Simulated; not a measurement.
Isolated molecules relaxed with PBE0-D4/def2-TZVP; ΔE leaves out vibrations. CBS: MP2 limit from def2 TZ/QZ plus the TZ coupled-cluster correction, frozen cores. This one scheme is used for every species. DFT in def2-TZVPP. Each species was taken in one conformer, which may not be the lowest.

Consider the formal exchange of groups at a B–C bond: `NCBO` + `[CH3][Al]([SiH3])[SiH3]` → `O[BH][Al]([SiH3])[SiH3]` + `CCN`.

Problem. Is it downhill or uphill in electronic energy at CCSD(T)/CBS, and by how much? (Best estimate.)

Solution. Computed: Uphill: ΔE = +20.4 kcal/mol.

Problem. What do these levels give: r2SCAN-D4, B2PLYP, PBE, HF/def2-TZVPP, MP2/CBS(def2), CCSD/CBS(def2)? (Estimate.)

Solution. The program gave: r2SCAN-D4 21.5, B2PLYP 20.7, PBE 19.4, HF/def2-TZVPP 17.9, MP2/CBS(def2) 22.4, CCSD/CBS(def2) 20.1 kcal/mol.

Largest T1 diagnostic among the species: 0.015.

In def2-TZVPP, CCSD(T) changes the Hartree–Fock value by +2.2 kcal/mol (the triples alone add +0.3 kcal/mol) and MP2 changes it by +4.1 kcal/mol.

Wall times of runs on species here: PBE0-D4/def2-TZVP vibrational analysis (2 runs), 47 to 89 s each. They ran on 2 threads of AMD EPYC 7R13 (where recorded), plus one NVIDIA H100 GPU for one of the runs. Some shared hosts and GPUs; development build.
